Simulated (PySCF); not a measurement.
# Telling isomers of C4H9FSi apart by NMR

PySCF 2.14.0 with density-fitted response routines calculation with PBE0/pcSseg-1 with gauge-including orbitals and geometry: GFN2-xTB; in vacuum, a single conformation, equivalent nuclei averaged, no relativistic terms.

References, each an isolated molecule treated in the same way: 1H (σref 31.72), 13C (σref 186.93) vs TMS. Splittings of carbon signals by F and P are missing where no couplings were computed. Where no couplings were computed, multiplicities follow the n + 1 count of equivalent neighbours, and m marks all less simple cases (inequivalent or close neighbours, rings, F or P nearby). Shifts are as computed. Against solution values, carbons near 30 ppm lie about +3 ppm off and those near 130 ppm about +5 ppm. Of 1211 compounds with measured shifts, 218 miss one by over three times the rms of a fit or turn the order of signals round; such compounds aren't used in these exercises.

(1) Tabulate the signals of `C[C@@H]1[SiH2]C[C@@H]1F`, `C[C@@H]1C[SiH2][C@@H]1F`, `FC1([SiH3])CCC1` and their relative energies.

(2) What is the quickest way to tell C[C@@H]1C[SiH2][C@@H]1F from FC1([SiH3])CCC1?

(3) What is the quickest way to tell C[C@@H]1[SiH2]C[C@@H]1F from FC1([SiH3])CCC1?

(4) What is the quickest way to tell C[C@@H]1[SiH2]C[C@@H]1F from C[C@@H]1C[SiH2][C@@H]1F?

## Answers

(1) 
```json
{"SMILES": "C[C@@H]1[SiH2]C[C@@H]1F", "carbon types": "2×CH 1×CH2 1×CH3", "δC": "90.5, 30.6, 19.9, 12.7", "δH": "5.28 (m, 1H), 4.29 (m, 1H), 4.14 (m, 1H), 2.17 (m, 1H), 2.02 (m, 1H), 2.00 (m, 1H), 1.39 (d, 3H)", "E rel. (kcal/mol)": "0.0"}
{"SMILES": "C[C@@H]1C[SiH2][C@@H]1F", "carbon types": "2×CH 1×CH2 1×CH3", "δC": "91.5, 40.5, 19.4, 10.4", "δH": "5.43 (m, 1H), 4.93 (m, 1H), 4.80 (m, 1H), 2.98 (m, 1H), 1.32 (d, 3H), 1.31 (m, 1H), 0.74 (m, 1H)", "E rel. (kcal/mol)": "5.7"}
{"SMILES": "FC1([SiH3])CCC1", "carbon types": "1×C 3×CH2", "δC": "91.8, 35.4, 12.1", "δH": "3.89 (m, 3H), 2.61 (m, 2H), 2.27 (m, 2H), 1.91 (m, 1H), 1.59 (m, 1H)", "E rel. (kcal/mol)": "11.3"}
```

Energies are electronic energies at PBE0/pcSseg-1 on these geometries, without zero-point or thermal terms, each for the one conformer computed, which needn't be the lowest.

(2) Count the carbon signals: 4 against 3. The first has an sp3 CH bonded to F and Si at 91.5 ppm, the second a fully substituted sp3 carbon bonded to F and Si (C) at 91.8 ppm. In the proton spectra the most deshielded non-exchanging signals are 5.43 (m, 1H) and 3.89 (m, 3H).

(3) Count the carbon signals: 4 against 3. The first has an sp3 CH bonded to F at 90.5 ppm, the second a fully substituted sp3 carbon bonded to F and Si (C) at 91.8 ppm. In the proton spectra the most deshielded non-exchanging signals are 5.28 (m, 1H) and 3.89 (m, 3H).

(4) Both give the same number of carbon signals, with the same numbers of each carbon type, so the positions decide. The first has an sp3 CH bonded to Si at 30.6 ppm, the second an sp3 CH in a ring at 40.5 ppm. Their most deshielded carbons lie at 90.5 and 91.5 ppm.

Run times: 3 timed runs behind this (PBE0/pcSseg-1 NMR shielding; inputs of 15 atoms) took 13 to 22 s of wall time each, on one thread of Arm Neoverse V1 or Arm Neoverse V2 (where recorded). Some hosts were shared, so the times are rough.
